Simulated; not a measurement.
Consider the substitution at a C–O bond: `OC[SiH](O)F` + HCl → `O[SiH](F)CCl` + H₂O.

Gas-phase electronic energies from the program, PBE0-D4/def2-TZVP geometries. CBS: MP2 limit from def2 TZ/QZ plus the TZ coupled-cluster correction, frozen cores. This one scheme is used for every species. DFT in def2-TZVPP. HSE06 is defined as in plane-wave codes. One conformer a species, not always the lowest.

| level | ΔE (kcal/mol) | difference from CCSD(T)/CBS |
| --- | --- | --- |
| revPBE-D4 | -8.9 | 1.5 |
| BLYP-D4 | -8.3 | 2.1 |
| PBE0-D4 | -9.2 | 1.2 |
| PBE-QIDH | -9.7 | 0.7 |
| PBE | -8.3 | 2.1 |
| BLYP | -7.4 | 3.0 |
| HSE06 | -8.8 | 1.6 |
| LC-ωPBE | -8.0 | 2.4 |
| CCSD(T)/def2-SVP | -4.1 | 6.3 |
| HF/def2-QZVPP | -8.1 | 2.3 |
| CCSD(T)/CBS | -10.4 | 0 |

(1) What do rigid-rotor, harmonic-oscillator terms from PBE0-D4/def2-TZVP frequencies (298.15 K, 1 bar) make of the CCSD(T)/CBS value? (An estimate is asked.)

Largest T1 diagnostic among the species: 0.011.

Answers

(1) The program gave: ΔZPE = +0.6 kcal/mol, ΔH = -9.6 kcal/mol, ΔS = 5 J/(mol·K), ΔG = -10.0 kcal/mol.

At CCSD(T), def2-SVP lies +6.3 kcal/mol from the extrapolated value and def2-TZVPP +1.6 kcal/mol. Leaving LDA and LC-ωPBE aside and taking each functional with its dispersion term where it has one, the values, not all of them listed here, spread over 1.9 kcal/mol, from PBE-QIDH to CAM-B3LYP-D4. In def2-TZVPP, CCSD(T) changes the Hartree–Fock value by −0.9 kcal/mol (the triples alone add −0.3 kcal/mol) and MP2 changes it by −2.5 kcal/mol.

CCSD(T)/CBS has its own doubt, a few kJ/mol and more with outer-core shells, so smaller differences from it don't rank the levels.

Wall times of runs on species here (2 to 10 atoms): BLYP-D4/def2-TZVPP single point (4 runs), 0.2 to 1.9 s each; CAM-B3LYP-D4/def2-TZVPP single point (4 runs), 0.25 to 3 s each; B3LYP-D4/def2-TZVPP single point (4 runs), 0.25 to 4 s each; CCSD(T)/def2-TZVPP single point (4 runs), 0.25 s to 2.6 min each. They ran on 2 to 4 threads of Arm Neoverse V1 (where recorded). Some hosts were shared, and the program was a development build.
